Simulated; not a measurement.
Results of a calculation; reference values are marked as such.
The technetium ion Tc15+, 28 electrons, occupied as [Ar] 3d10. Code: a radial shooting solver on a logarithmic mesh with Libxc functionals. Model: non-relativistic Kohn-Sham, LB94 model potential, spin-polarised, spherical densities, point nucleus; relativity is left out, which matters for an element this heavy.

Normalised radial functions P(r) = r R(r), r in bohr:

r	3s	3p	4s
0.003556	0.2292	0.0107	0.1199
0.005179	0.3102	0.0218	0.1622
0.007483	0.4027	0.0434	0.2105
0.0109	0.4969	0.0855	0.2597
0.01575	0.5580	0.1607	0.2913
0.02275	0.5333	0.2880	0.2776
0.03314	0.3433	0.4862	0.1766
0.04788	-0.0549	0.7289	-0.0337
0.06973	-0.6012	0.9256	-0.3188
0.1007	-0.9575	0.8555	-0.4925
0.1467	-0.6524	0.2739	-0.2955
0.212	0.4234	-0.7340	0.2994
0.3063	1.5223	-1.5748	0.7529
0.4461	1.6411	-1.5728	0.3090
0.6446	0.8772	-0.8644	-0.7959
0.9388	0.2065	-0.2252	-1.2416
1.356	0.0173	-0.0224	-0.6229
1.976	0.0003	-0.0005	-0.0966
2.854	0.0000	0.0000	-0.0035

3s: eigenvalue -842.12 eV, 2 radial nodes at r = 0.0459, 0.187 bohr, <r> = 0.424 bohr, 90 % of the charge inside 0.623 bohr. 3p: eigenvalue -757.81 eV, 1 radial node at r = 0.164 bohr, <r> = 0.417 bohr, 90 % of the charge inside 0.626 bohr. 4s (empty): eigenvalue -366.92 eV, 3 radial nodes at r = 0.0456, 0.179, 0.498 bohr, <r> = 0.912 bohr, 90 % of the charge inside 1.29 bohr.

Cost: the run behind this took 3.6 s (wall time) on one thread (processor not recorded).
